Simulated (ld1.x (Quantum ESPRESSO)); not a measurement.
Values are calculated unless marked as measured or tabulated.
**Pseudopotentials across the periodic table**

Generated with ld1.x 7.5 (TM, RRKJ, ultrasoft, PAW), atompaw 4.2 or ONCVPSP 4.0.1. The cutoff is in Ry: for ld1.x and atompaw files where the sum of valence levels is converged to 10 mRy in a Bessel basis, for ONCV files where the hardest occupied wave has 1 mHa per electron of residual kinetic energy. The error is the largest all-electron minus pseudo excitation energy over each file’s own test configurations (ionisations up to +4, promotions, holes and added fractions of an electron), all of which were solved. The labels leave out finer settings (local radius, basis sizes, second energies), which also bear on the numbers. Spin-polarised tests are not counted. The rows are a selection from randomly drawn settings: files with unsolved tests, undetermined cutoffs or missed reference levels are left out.

A true bound ghost makes a file unfit for plane-wave use even where its test errors are small: the radial tests pick states by their node count and pass the ghost by.

| element | potential | cutoff (Ry) | largest error (meV) | bound ghosts |
| --- | --- | --- | --- | --- |
| N | TM, PBEsol, scalar-relativistic, rc 0.85/1.15 (sp), local s, core correction yes, reference 2s2 2p3 | 80 | +382 | none |
| Ti | TM, PBE, scalar-relativistic, rc 1.20/1.35/2.15/2.20 (spdf), local p, core correction no, reference 3s2 3p6 3d1 4s0 4p0 | 90 | +275 | none |
| Zn | PAW, LDA (PZ), scalar-relativistic, rc 1.95/2.55/1.00 (spd), local smoothed, core correction yes, reference 3d10 4s1.75 4p0.25 | 160 | -113 | none |
| Sn | TM, PBE, scalar-relativistic, rc 1.70/2.75 (sp), local smoothed, core correction yes, reference 5s2 5p2 | 25 | -361 | none |
| Os | TM semilocal, PBE, scalar-relativistic, rc 2.25/1.35/2.10 (spd), local s, core correction yes, reference 5p6 5d6 6s2 6p0 | 100 | -76 | none |

Problem. Fill in the row for Po: TM, PBE, scalar-relativistic, rc 1.85/2.00/1.65 (spd), local s, core correction yes, reference 6s2 6p4.

Solution. cutoff 30 Ry, largest error -448 meV, bound ghosts: none.

Problem. Fill in the row for Hf: TM, revPBE, scalar-relativistic, rc 2.20/1.95/2.75 (spd), local p, core correction no, reference 5p6 5d2 6s2 6p0.

Solution. cutoff 30 Ry, largest error +197 meV, bound ghosts: s.

Problem. Fill in the row for Ge: TM, PBE, scalar-relativistic, rc 1.60/1.60 (sp), local smoothed, core correction no, reference 4s2 4p2.

Solution. cutoff 30 Ry, largest error +88 meV, bound ghosts: none.

Timing: 8 timed runs behind this took 0.98 to 3.6 s of wall time each (median 1.8 s), on one thread (processor not recorded).
